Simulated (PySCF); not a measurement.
C₃H₅Br. Atoms are numbered in the order given.

```xyz
9

C      1.3467     1.5032     0.0000
C      0.1320     0.9478     0.0000
C     -1.1836     1.6622     0.0000
Br    -0.0256    -0.9632     0.0000
H      2.2619     0.9098     0.0000
H      1.4384     2.5932     0.0000
H     -1.7763     1.3892     0.8876
H     -1.0214     2.7505     0.0000
H     -1.7763     1.3892    -0.8876
```

Geometry optimised at TPSSh-D3(BJ)/def2-SVP.

These are ωB97X/def2-TZVP run with PySCF values and carry that method's errors.

ESP charges are fitted to the potential on shells at 1.4 to 2.0 van der Waals radii. Atomic charges (e):

```csv
atom,Mulliken,ESP fit,IAO,meta-Löwdin,Löwdin
C1,-0.32,-0.52,-0.33,-0.27,-0.22
C2,0.01,0.24,-0.01,0.03,-0.46
C3,-0.33,-0.57,-0.41,-0.33,-0.29
Br4,-0.05,-0.12,-0.03,-0.07,0.31
H5,0.15,0.20,0.16,0.13,0.13
H6,0.14,0.22,0.15,0.13,0.13
H7,0.14,0.18,0.16,0.13,0.13
H8,0.12,0.19,0.15,0.12,0.13
H9,0.14,0.18,0.16,0.13,0.13
```

### Question
Give the Mayer and Wiberg (Löwdin basis) orders of the bonds. (An estimate is asked for; the answer gives what the named calculation found.)

### Answer

```
bond    Mayer  Wiberg
------  -----  ------
C1–C2    1.89    2.14
C2–C3    0.92    1.30
C2–Br4   1.12    1.51
C1–H5    0.97    0.89
C1–H6    0.96    0.88
C3–H7    0.96    0.89
C3–H8    0.98    0.89
C3–H9    0.96    0.89
```
